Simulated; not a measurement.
H3ClGeSi, SMILES `[SiH3][Ge][Cl]` (charge 0, multiplicity 3).

Z-matrix (Å, degrees):
```
Si
H 1 1.4782
H 1 1.4803 2 111.39
H 1 1.4803 2 111.39 3 123.73
Ge 1 2.4376 2 104.03 4 118.14
Cl 5 2.1964 1 110.69 2 179.96
```
Charge 0, spin multiplicity 3.

Task: Give the CASSCF energy and the corrected energy for the program with frozen-core fic-MRCISD+Q@CASSCF(2e,2o)/cc-pVTZ // B3LYP-D3(BJ)/def2-TZVP.

Result: 
| Item | Value |
|---|---|
| CASSCF energy | -2825.6147 Ha |
| corrected energy | -2826.1235 Ha |
| weight of the reference | 0.862 |
